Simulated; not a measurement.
Ba4+, 52 electrons, occupied as [Kr] 4d8 5s2 5p4 6p2 (not the ground configuration). All-electron calculation, Dirac Kohn-Sham, PBE, spin-unpolarised, spherical densities, point nucleus; open shells fill j = l - 1/2 first. Program: a radial shooting solver on a logarithmic mesh with Libxc functionals.

Unscreened Slater integrals over Kohn-Sham orbitals (cm^-1). Large and small components are both included. Empty in this configuration: 6p3/2.

integral,value
"F0(6p1/2,6p1/2)",59230
"F0(6p1/2,5p3/2)",71946
"G2(6p1/2,5p3/2)",6209.8
"F0(6p1/2,5p1/2)",72330
"G0(6p1/2,5p1/2)",4404.1
"F0(6p1/2,5s1/2)",73209
"G1(6p1/2,5s1/2)",6654.7
"F0(6p1/2,6p3/2)",58495
"G2(6p1/2,6p3/2)",32227
"F0(5p3/2,5p3/2)",119170
"F2(5p3/2,5p3/2)",64874
"F0(5p3/2,5p1/2)",121100
"G2(5p3/2,5p1/2)",65573
"F0(5p3/2,5s1/2)",125500
"G1(5p3/2,5s1/2)",84583
"F0(5p3/2,6p3/2)",70501
"F2(5p3/2,6p3/2)",22756
"G0(5p3/2,6p3/2)",4335.2
"G2(5p3/2,6p3/2)",6127.4
"F0(5p1/2,5p1/2)",123170
"F0(5p1/2,5s1/2)",127900
"G1(5p1/2,5s1/2)",88235
"F0(5p1/2,6p3/2)",70869
"G2(5p1/2,6p3/2)",6206.0
"F0(5s1/2,5s1/2)",133400
"F0(5s1/2,6p3/2)",71715
"G1(5s1/2,6p3/2)",7046.5
"F0(6p3/2,6p3/2)",57803
"F2(6p3/2,6p3/2)",31991

The calculation behind this needed 0.13 s of wall time on one thread of Arm Neoverse V2. The host was shared with other jobs.
